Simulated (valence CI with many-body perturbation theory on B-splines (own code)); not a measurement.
E1 transitions of Sg XCIV

Calculated by relativistic CI+MBPT: three valence electrons over a frozen Dirac-Fock core [Ne], radial functions for each j: 11 s, 11 p, 9 d, 7 f, 5 g, 2 h, 1 i, with the one-electron correlation potential Σ1 (screened to all orders), the two-electron term Σ2, the three-electron term Σ3, Breit, model QED; selected single and double excitations, second order for the rest (own B-spline code, finite nucleus).

The last digits are not significant, and no measured levels were compared; by estimate large intervals hold to a few tenths of a per cent, small ones and those within an open d or f shell to about a per cent.

Lines 51 to 100 of 265 in falling wavelength, among levels below 49045 × 10³ cm⁻¹, chosen from the strongest by gf and those to the six lowest levels. Wavelengths and rates use the calculated energies. Electric multipoles are in the length gauge, E1 and E2 with the static RPA response of the core. Weak lines are less certain than strong ones. Lines between different terms over intervals too small for the method are left out, as are lines whose strength nearly cancels. Where a level lies close to another of its J and parity, the split of strength between their lines is uncertain. The highest levels of a list are the least certain.

Levels are named by their leading jj configuration (3d3/2^4 stands for four electrons in 3d with j = 3/2), which in mixed levels can hold well under half, so a name can repeat and another be missing. Letters in brackets count levels of one name in rising energy.

| λ vac (Å) | Upper | Lower | A (s⁻¹) | S (a.u.) |
| --- | --- | --- | --- | --- |
| 17.22 | (3p1/2^2 3d5/2) J=5/2 | (3s 3p1/2 3d3/2) J=3/2 [b] | 3.49e+11 | 5.28e-03 |
| 17.14 | (3s 3p3/2 3d5/2) J=3/2 [a] | (3s 3p3/2^2) J=3/2 | 7.34e+11 | 7.29e-03 |
| 17.11 | (3p1/2 3p3/2 3d5/2) J=9/2 | (3s 3p3/2 3d3/2) J=7/2 | 2.61e+11 | 6.45e-03 |
| 16.99 | (3p1/2 3p3/2 3d5/2) J=5/2 [a] | (3s 3p3/2 3d3/2) J=5/2 [b] | 2.19e+11 | 3.18e-03 |
| 16.57 | (3s 3d3/2 3d5/2) J=3/2 [b] | (3s 3p3/2 3d3/2) J=1/2 [b] | 7.78e+11 | 6.98e-03 |
| 16.54 | (3s 3d3/2 3d5/2) J=7/2 [c] | (3s 3p3/2 3d3/2) J=5/2 [c] | 1.78e+12 | 3.17e-02 |
| 16.53 | (3s 3d3/2 3d5/2) J=5/2 [b] | (3s 3p3/2 3d3/2) J=5/2 [c] | 6.81e+11 | 9.10e-03 |
| 16.36 | (3s 3p1/2 3d5/2) J=3/2 | (3s 3p1/2 3p3/2) J=1/2 | 1.54e+12 | 1.34e-02 |
| 16.32 | (3s 3p1/2 3d5/2) J=5/2 [a] | (3s 3p1/2 3p3/2) J=5/2 | 5.98e+10 | 7.71e-04 |
| 16.28 | (3s 3d3/2 3d5/2) J=1/2 | (3s 3p3/2 3d3/2) J=1/2 [b] | 1.77e+12 | 7.52e-03 |
| 16.25 | (3p1/2 3p3/2 3d5/2) J=3/2 [a] | (3p1/2 3p3/2^2) J=3/2 | 8.43e+11 | 7.15e-03 |
| 16.23 | (3s 3d3/2 3d5/2) J=5/2 [a] | (3s 3p3/2 3d3/2) J=5/2 [b] | 2.21e+11 | 2.80e-03 |
| 16.16 | (3s 3d3/2 3d5/2) J=5/2 [b] | (3s 3p3/2 3d3/2) J=3/2 [b] | 1.08e+12 | 1.35e-02 |
| 16.12 | (3p1/2 3p3/2 3d5/2) J=5/2 [b] | (3s 3p3/2 3d3/2) J=3/2 [a] | 3.69e+11 | 4.58e-03 |
| 16.10 | (3p1/2 3p3/2 3d5/2) J=1/2 | (3p1/2 3p3/2^2) J=1/2 | 1.68e+12 | 6.92e-03 |
| 16.10 | (3s 3p3/2 3d5/2) J=1/2 | (3s 3p3/2^2) J=1/2 | 2.22e+12 | 9.15e-03 |
| 16.00 | (3s 3p3/2 3d5/2) J=5/2 [a] | (3s 3p3/2^2) J=5/2 | 1.56e+12 | 1.89e-02 |
| 15.96 | (3s 3d3/2 3d5/2) J=7/2 [b] | (3s 3p3/2 3d3/2) J=5/2 [b] | 2.34e+12 | 3.75e-02 |
| 15.95 | (3s 3p3/2 3d5/2) J=3/2 [b] | (3s 3p3/2^2) J=3/2 | 3.50e+11 | 2.80e-03 |
| 15.90 | (3s 3p3/2 3d5/2) J=5/2 [b] | (3s 3p3/2^2) J=3/2 | 3.38e+12 | 4.03e-02 |
| 15.89 | (3s 3d3/2 3d5/2) J=5/2 [a] | (3s 3p3/2 3d3/2) J=3/2 [a] | 1.79e+12 | 2.13e-02 |
| 15.89 | (3p1/2 3p3/2 3d5/2) J=3/2 [b] | (3p1/2 3p3/2^2) J=1/2 | 1.50e+12 | 1.19e-02 |
| 15.89 | (3s 3d3/2 3d5/2) J=3/2 [b] | (3s 3p3/2 3d3/2) J=3/2 [b] | 9.16e+11 | 7.25e-03 |
| 15.89 | (3s 3p1/2 3d5/2) J=5/2 [b] | (3s 3p1/2 3p3/2) J=3/2 [b] | 1.16e+12 | 1.38e-02 |
| 15.82 | (3p1/2 3p3/2 3d5/2) J=5/2 [a] | (3s 3p3/2 3d3/2) J=5/2 [a] | 1.04e+12 | 1.21e-02 |
| 15.82 | (3s^2 3d5/2) J=5/2 | (3s^2 3p3/2) J=3/2 | 2.18e+12 | 2.55e-02 |
| 15.81 | (3s 3p1/2 3d5/2) J=3/2 | (3s 3p1/2 3p3/2) J=3/2 [b] | 3.63e+11 | 2.83e-03 |
| 15.79 | (3s 3p1/2 3d5/2) J=7/2 | (3s 3p1/2 3p3/2) J=5/2 | 1.82e+12 | 2.82e-02 |
| 15.77 | (3s 3p3/2 3d5/2) J=7/2 [a] | (3s 3p3/2^2) J=5/2 | 2.50e+12 | 3.87e-02 |
| 15.73 | (3p1/2^2 3d5/2) J=5/2 | (3p1/2^2 3p3/2) J=3/2 | 1.23e+12 | 1.42e-02 |
| 15.72 | (3s 3p3/2 3d5/2) J=3/2 [b] | (3s 3p3/2^2) J=1/2 | 1.70e+12 | 1.31e-02 |
| 15.72 | (3p1/2 3p3/2 3d5/2) J=5/2 [b] | (3p1/2 3p3/2^2) J=3/2 | 2.46e+12 | 2.83e-02 |
| 15.70 | (3s 3p1/2 3d5/2) J=5/2 [a] | (3s 3p1/2 3p3/2) J=3/2 [a] | 2.01e+12 | 2.31e-02 |
| 15.67 | (3s 3d3/2 3d5/2) J=3/2 [a] | (3s 3p3/2 3d3/2) J=3/2 [a] | 4.20e+11 | 3.20e-03 |
| 15.62 | (3s 3d3/2 3d5/2) J=7/2 [a] | (3s 3p3/2 3d3/2) J=5/2 [a] | 2.18e+12 | 3.27e-02 |
| 15.59 | (3s 3p3/2 3d5/2) J=3/2 [a] | (3s 3p3/2^2) J=5/2 | 3.65e+11 | 2.73e-03 |
| 15.59 | (3s 3d3/2 3d5/2) J=3/2 [a] | (3s 3p3/2 3d3/2) J=1/2 [a] | 1.48e+12 | 1.11e-02 |
| 15.46 | (3s 3p1/2 3d5/2) J=5/2 [b] | (3s 3p1/2 3p3/2) J=5/2 | 3.86e+11 | 4.22e-03 |
| 15.38 | (3s 3p1/2 3d5/2) J=3/2 | (3s 3p1/2 3p3/2) J=5/2 | 4.68e+10 | 3.37e-04 |
| 15.37 | (3s 3d3/2 3d5/2) J=9/2 | (3s 3p3/2 3d3/2) J=7/2 | 1.92e+12 | 3.44e-02 |
| 15.32 | (3s 3d3/2 3d5/2) J=5/2 [b] | (3s 3p3/2 3d3/2) J=5/2 [b] | 2.73e+11 | 2.91e-03 |
| 15.15 | (3s 3d3/2 3d5/2) J=7/2 [c] | (3s 3p3/2 3d3/2) J=7/2 | 3.33e+11 | 4.58e-03 |
| 15.12 | (3s 3p3/2 3d5/2) J=7/2 [b] | (3s 3p3/2^2) J=5/2 | 1.00e+12 | 1.37e-02 |
| 14.90 | (3s 3p1/2 3d5/2) J=5/2 [b] | (3s 3p1/2 3p3/2) J=3/2 [a] | 4.44e+09 | 4.35e-05 |
| 14.83 | (3s 3p1/2 3d5/2) J=3/2 | (3s 3p1/2 3p3/2) J=3/2 [a] | 1.62e+11 | 1.04e-03 |
| 12.99 | (3p1/2^2 3d3/2) J=3/2 | (3s^2 3p3/2) J=3/2 | 2.11e+08 | 9.11e-07 |
| 6.482 | (3s^2 3p3/2) J=3/2 | (3s 3p1/2^2) J=1/2 | 4.08e+10 | 2.19e-05 |
| 5.007 | (3s 3p1/2 3p3/2) J=3/2 [a] | (3s^2 3p1/2) J=1/2 | 6.24e+11 | 1.55e-04 |
| 5.006 | (3p1/2 3p3/2 3d3/2) J=3/2 [a] | (3s 3p1/2 3d3/2) J=1/2 | 4.29e+12 | 1.06e-03 |
| 5.004 | (3s 3p3/2 3d3/2) J=5/2 [b] | (3s^2 3d3/2) J=3/2 | 6.80e+12 | 2.52e-03 |

The calculation behind this took 99 s on one thread of Arm Neoverse V1. The host was shared with other jobs.
